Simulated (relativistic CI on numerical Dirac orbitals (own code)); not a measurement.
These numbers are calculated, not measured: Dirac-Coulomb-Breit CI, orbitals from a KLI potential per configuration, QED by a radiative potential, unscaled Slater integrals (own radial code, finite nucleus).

CI space (outside the closed core [Ne]): 3s2, 3s 3p, 3p2, 3s 3d, 3d2, 3p 3d, 3p 4s, 3s 4s, 3d 4s, 3s 4p, 3s 4d, 3s 4f, 3s 5s, 3s 5p, 4s2, 3s 5d, 3s 5f, 3s 5g, 3s 6s, 3s 6p, 3s 6d. Levels of other configurations are missing.

At this charge energies of transitions that change n are usually good to better than 1 %, and those within a shell (Δn = 0) to a few per cent.

Outline of the computed level scheme of Mc CIV. Lowest level of each configuration: 3s2 1S_0 at 0.0 eV; 3s 3p 3P°_0 at 268.0 eV; 3p2 3P_0 at 642.5 eV; 3s 3d 3D_1 at 4207.3 eV; 3p 3d 3F°_2 at 4490.5 eV; 3d2 3F_2 at 8441.8 eV; 3s 4s 3S_1 at 10208.5 eV; 3s 4p 3P°_0 at 10347.8 eV; 3p 4s 3P°_0 at 10526.5 eV.

Some strong electric-dipole decays among the lowest 43 levels: 3s 4s 1S_0 → 3s 3p 1P°_1 (5.8e+14 s⁻¹); 3p 4s 3P°_0 → 3p2 3P_1 (5.6e+14 s⁻¹); 3s 4s 3S_1 → 3s 3p 3P°_2 (4.9e+14 s⁻¹); 3s 4p 3P°_1 → 3s2 1S_0 (4.3e+14 s⁻¹); 3p2 1S_0 → 3s 3p 1P°_1 (4.1e+14 s⁻¹); 3p 3d 3F°_3 → 3s 3d 3D_2 (3.4e+14 s⁻¹); 3s 3d 3D_2 → 3s 3p 3P°_1 (3.4e+14 s⁻¹); 3d2 3P_0 → 3p 3d 3D°_1 (3.3e+14 s⁻¹).

LS names give the leading component of a level, which can be under half, so a name can repeat, a term be missing and a line seem to break the LS rules.

The run behind this needed 1.5 s on one thread (processor not recorded).
